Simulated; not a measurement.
Molecule: sum formula AlNH₂Br₂, net charge 0, singlet state. SMILES: [NH2][Al]([Br])[Br]

Atoms: N1, Al2, Br3, Br4, H5, H6. Bonds: N1-Al2, N1-H5, N1-H6, Al2-Br3, Al2-Br4.

Optimised bond lengths (Å) and angles (degrees) at several levels: HF/def2-TZVP with the program; SVWN5/def2-TZVP with the program; PBE/def2-TZVP with the program; r2SCAN/def2-TZVP with the program; B3LYP-D3(BJ)/def2-TZVP with the program; PBE0/def2-TZVP with the program; wB97X-V/def2-TZVP with the program.

| coordinate | HF/def2-TZVP | SVWN5/def2-TZVP | PBE/def2-TZVP | r2SCAN/def2-TZVP | B3LYP-D3(BJ)/def2-TZVP | PBE0/def2-TZVP | wB97X-V/def2-TZVP |
|---|---|---|---|---|---|---|---|
| N1-Al2 | 1.740 | 1.744 | [?] | 1.750 | 1.751 | 1.748 | 1.750 |
| N1-H5 | 0.995 | 1.018 | [?] | 1.008 | 1.008 | 1.007 | 1.008 |
| Al2-Br3 | 2.250 | 2.228 | [?] | 2.243 | 2.250 | 2.242 | 2.239 |
| Al2-N1-H5 | 124.6 | 124.1 | [?] | 124.5 | 124.4 | 124.4 | 124.4 |
| H5-N1-H6 | 110.9 | 111.8 | [?] | 111.0 | 111.3 | 111.3 | 111.2 |

**Question.** Fill in the missing entries.

**Answer.** 
- N1-Al2, PBE/def2-TZVP: 1.763
- N1-H5, PBE/def2-TZVP: 1.015
- Al2-Br3, PBE/def2-TZVP: 2.258
- Al2-N1-H5, PBE/def2-TZVP: 124.3
- H5-N1-H6, PBE/def2-TZVP: 111.4
